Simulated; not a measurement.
All-electron atom: Ra IV in [Hg] 6p5. Method: scalar-relativistic Kohn-Sham, PBE, spin-polarised, spherical densities, point nucleus; open shells are filled with parallel spins first (spin-orbit coupling, left out, can overturn this in heavy ions); computed with a radial shooting solver on a logarithmic mesh with Libxc functionals.

Normalised radial functions P(r) = r R(r), r in bohr:

r           5d up  6s down  6p down
0.001383   0.0000   0.0674   0.0029
0.001597   0.0001   0.0735   0.0036
0.001859   0.0001   0.0802   0.0046
0.002147   0.0001   0.0866   0.0058
0.0025     0.0002   0.0934   0.0074
0.002887   0.0003   0.0997   0.0093
0.003361   0.0005   0.1058   0.0118
0.003882   0.0007   0.1108   0.0147
0.004519   0.0010   0.1148   0.0186
0.005219   0.0015   0.1169   0.0232
0.006075   0.0023   0.1167   0.0291
0.007016   0.0033   0.1135   0.0358
0.008168   0.0049   0.1063   0.0444
0.009433   0.0071   0.0950   0.0540
0.01098    0.0105   0.0778   0.0658
0.01268    0.0150   0.0558   0.0784
0.01465    0.0214   0.0284   0.0923
0.01705    0.0308  -0.0062   0.1076
0.01969    0.0431  -0.0432   0.1220
0.02293    0.0608  -0.0842   0.1355
0.02648    0.0831  -0.1215   0.1449
0.03082    0.1137  -0.1544   0.1487
0.0356     0.1503  -0.1738   0.1437
0.04144    0.1973  -0.1752   0.1263
0.04786    0.2487  -0.1533   0.0962
0.05572    0.3075  -0.1027   0.0490
0.06434    0.3622  -0.0304  -0.0083
0.07491    0.4100   0.0630  -0.0766
0.08651    0.4345   0.1525  -0.1392
0.1007     0.4242   0.2253  -0.1889
0.1163     0.3672   0.2504  -0.2060
0.1354     0.2483   0.2117  -0.1791
0.1564     0.0812   0.1093  -0.1068
0.182     -0.1363  -0.0495   0.0099
0.2102    -0.3496  -0.2083   0.1356
0.2448    -0.5348  -0.3274   0.2461
0.2827    -0.6241  -0.3442   0.2922
0.3264    -0.5920  -0.2436   0.2550
0.38      -0.4109  -0.0278   0.1227
0.4389    -0.1175   0.2208  -0.0638
0.5109     0.2682   0.4381  -0.2686
0.5901     0.6363   0.5198  -0.4072
0.6869     0.9512   0.4259  -0.4384
0.7933     1.1255   0.1759  -0.3356
0.9236     1.1553  -0.1895  -0.1039
1.067      1.0535  -0.5380   0.1822
1.242      0.8559  -0.8140   0.4826
1.434      0.6362  -0.9357   0.7041
1.669      0.4184  -0.9101   0.8281
1.928      0.2527  -0.7730   0.8303
2.245      0.1309  -0.5680   0.7288
2.592      0.0614  -0.3724   0.5722
3.018      0.0236  -0.2067   0.3915
3.485      0.0080  -0.1023   0.2417
4.057      0.0021  -0.0409   0.1257
4.686      0.0005  -0.0142   0.0577
5.455      0.0001  -0.0037   0.0210
6.3        0.0000  -0.0008   0.0065

5d up: eigenvalue -93.644 eV, 2 radial nodes at r = 0.166, 0.461 bohr, <r> = 0.994 bohr, 90 % of the charge inside 1.46 bohr. 6s down: eigenvalue -58.017 eV, 5 radial nodes at r = 0.0166, 0.0678, 0.174, 0.386, 0.856 bohr, <r> = 1.64 bohr, 90 % of the charge inside 2.33 bohr. 6p down: eigenvalue -38.625 eV, 4 radial nodes at r = 0.0631, 0.180, 0.419, 0.975 bohr, <r> = 2.00 bohr, 90 % of the charge inside 2.86 bohr.

Time and hardware: the calculation behind this took 0.36 s (wall time) on one thread (processor not recorded).
